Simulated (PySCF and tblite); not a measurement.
Values are calculated unless marked as measured or tabulated.
5 regioisomers of C₈H₁₁FO:

| isomer | SMILES |
| --- | --- |
| A | [O:1]=[C:2]1[CH2:3][C@H:4]2[CH2:5][CH2:6][C@:7]1([CH2:8][F:9])[CH2:10]2 |
| B | [O:1]=[C:2]1[CH2:3][C@H:4]2[CH2:5][C@@H:6]1[CH2:7][C@@H:8]2[CH2:9][F:10] |
| C | [O:1]=[C:2]1[CH2:3][C@@:4]2([CH2:5][F:6])[CH2:7][CH2:8][C@@H:9]1[CH2:10]2 |
| D | [O:1]=[C:2]1[CH2:3][C@@H:4]2[CH2:5][CH2:6][C@H:7]1[C@@H:8]2[CH2:9][F:10] |
| E | [O:1]=[C:2]1[C@H:3]2[CH2:4][CH2:5][C@H:6]([CH2:7]2)[C@@H:8]1[CH2:9][F:10] |

Protocol: conformer search, at most 2 conformers an isomer, GFN2-xTB geometries, energies PBE0/def2-SVP (IEF-PCM, cyclohexane) (D3(BJ) added where defined), weights at 298.15 K with GFN2-xTB thermal terms. Programs: PySCF with density fitting and tblite.

Equilibrium rotational constants and dipole components of each isomer's leading conformer, in random order:

```
set  A (MHz)  B (MHz)  C (MHz)  abs μa  abs μb  abs μc (D)
  P     2267     1118      930    1.76    3.39        0.34
  Q     1953     1184      974    0.16    2.39        0.42
  R     2113     1268     1042    1.76    2.69        1.30
  S     1956     1310     1006    1.82    2.04        0.79
  T     3006      883      841    1.73    1.08        1.42
```

(1) Match sets and isomers.

The whole study took 12 min on 1 thread of AMD EPYC 7B13, on a host shared with other jobs (rough), peak memory 1.3 GiB, launched as `OMP_NUM_THREADS=1 python ens_run.py task.json out`.

## Answers

(1) P is C (C1), Q is D (C1), R is E (C1), S is A (C1), T is B (C1).
